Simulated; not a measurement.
# Worked example: Si(CH3)(OH)3 + C2H8AlN → SiH(OH)3 + C3H10AlN

Gas-phase species: Si(CH3)(OH)3, singlet; C2H8AlN `C[N](C)[AlH2]`, singlet; SiH(OH)3, singlet; C3H10AlN `CC[N](C)[AlH2]`, singlet. The partners trade CH3 for H: Si–CH3 and C–H bonds give way to Si–H and C–CH3.

Shapes, held fixed at every level: PBE0-D4/def2-TZVP. Flexible molecules stand in one conformer, not always the lowest. Programs: an electronic-structure code. The zero-point and thermal change to 298 K, harmonic and unscaled (PBE0-D4/def2-TZVP), is -0.9 kJ/mol.

At CCSD(T)/CBS estimate; 1 Eh = 2625.50 kJ/mol:

| species | energy (Eh) |
| --- | --- |
| Si(CH3)(OH)3 | -556.451854 |
| C2H8AlN | -377.639836 |
| SiH(OH)3 | -517.171670 |
| C3H10AlN | -416.901816 |

Task: Work out ΔH(298 K) of the reaction at this level.

Result: 
1. Products less reactants: (-517.171670) + (-416.901816) − [(-556.451854) + (-377.639836)] = 0.018204 Eh = +47.8 kJ/mol.
2. With the thermal change: +47.8 + (-0.9) = +46.9 kJ/mol.

Other levels give +37.7 (CCSD(T)/def2-SVP) to +50.1 kJ/mol (B3LYP-D4/def2-TZVPP). No measured value is set beside it here. The CBS estimate extrapolates MP2 from def2-TZVPP and def2-QZVPP and adds CCSD(T) − MP2 in the triple-zeta set, cores frozen.

Cost: 20 timed runs behind this (inputs of 8 to 15 atoms) took 2.2 s to 8.3 min of wall time each (median 11 s), on 2 to 4 threads (processor not recorded), plus one NVIDIA H100 GPU for 2 of the runs. Some GPUs were shared, and the program was a development build.
